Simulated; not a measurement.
Ionisation ladder of actinium, from Ac LXIV to Ac LXXII. Each ion is in the ground configuration listed by NIST, and IE = E(next ion) - E(this ion). Method: non-relativistic Kohn-Sham, SCAN, spin-polarised, spherical densities, point nucleus; open shells are filled with parallel spins first (spin-orbit coupling, left out, can overturn this in heavy ions); meta-GGA in the generalised Kohn-Sham scheme; relativity is left out, which matters for an element this heavy; computed with a radial shooting solver on a logarithmic mesh with Libxc functionals.

species    configuration  E (hartree)  IE, Delta-SCF (eV)  -e(HOMO) (eV)     HOMO  <r> HOMO (bohr)  IE, NIST (eV)    kind  error (eV)
Ac LXIV         [Ar] 3d8  -20086.8928              7114.1         7035.5  3d down            0.140           7088  theory       +26.1
Ac LXV          [Ar] 3d7  -19825.4533              7271.3         7192.8  3d down            0.140           7265  theory        +6.3
Ac LXVI         [Ar] 3d6  -19558.2381              7428.2         7349.8  3d down            0.139           7430  theory        -1.8
Ac LXVII        [Ar] 3d5  -19285.2578              7646.7         7564.2    3d up            0.138           7600  theory       +46.7
Ac LXVIII       [Ar] 3d4  -19004.2459              7811.9         7729.3    3d up            0.137           7950  theory      -138.1
Ac LXIX         [Ar] 3d3  -18717.1641              7976.9         7894.5    3d up            0.136           8120  theory      -143.1
Ac LXX          [Ar] 3d2  -18424.0178              8141.6         8059.3    3d up            0.135           8310  theory      -168.4
Ac LXXI         [Ar] 3d1  -18124.8212              8305.8         8223.7    3d up            0.135           8480  theory      -174.2
Ac LXXII            [Ar]  -17819.5890              8771.3         8701.5       3p            0.156           8970  theory      -198.7

Reference values: NIST Atomic Spectra Database (exp. = measured, semi-emp. = semi-empirical, theory = theoretical value adopted there). The ionisation energy per charge of the ion left behind rises most, in proportion, at Ac LXXII ([Ar]), from 116.98 to 121.82 eV. Relativity is left out here, which matters for elements this heavy. Open shells are spherical and high-spin; term and fine-structure splittings are not resolved.

Time and hardware: 10 timed runs behind this took 0.11 to 5.3 s of wall time each (median 0.14 s), on one thread (processor not recorded).
